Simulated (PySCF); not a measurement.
Species: Mg2O2 cluster started as a rhombus, charge 0, multiplicity 1, gas phase. Level: CAM-B3LYP-D3(BJ)/def2-SVP // B3LYP-D3(BJ)/def2-SVP (PySCF). The multiplicity was assumed; other spin states weren't computed. 1 Ha = 27.2114 eV.

Relaxed geometry of the parent:
```xyz
4

Mg     1.2203     0.0037     0.0058
O     -0.0044     1.4304     0.0009
Mg    -1.2204    -0.0037    -0.0059
O      0.0044    -1.4304    -0.0008
```

```tsv
state (all at the geometry of the parent)	total energy (Ha)
parent, N electrons	-550.33368
N − 1 electrons	-550.04656
N + 1 electrons	-550.37767
```

The lowest singlet excitation (Tamm–Dancoff, same level and geometry) is 2.01 eV; the HOMO lies at -7.10 eV against the vacuum level. Excitations are Tamm–Dancoff values on a coarser integration grid. The basis has no diffuse functions, so Rydberg states are missing or too high.

Problem. Work out the vertical ionisation energy, the vertical electron affinity and the fundamental gap. How much is the lowest singlet exciton bound, and how far is −ε(HOMO) from the ionisation energy?

Solution. IE = E(N − 1) − E(N) = 0.28712 Ha = 7.81 eV. EA = E(N) − E(N + 1) = 0.04399 Ha = 1.20 eV. Both are measured against an electron at rest far away. Fundamental gap IE − EA = 6.61 eV. The basis has no diffuse functions, which puts the anion too high, so the affinity is too small and the gap too large. Exciton binding = fundamental gap − S1 = 6.61 − 2.01 = 4.60 eV for the lone molecule; screening in a film lowers it. IE − (−ε(HOMO)) = 7.81 − 7.10 = 0.71 eV, which is zero for the exact functional.
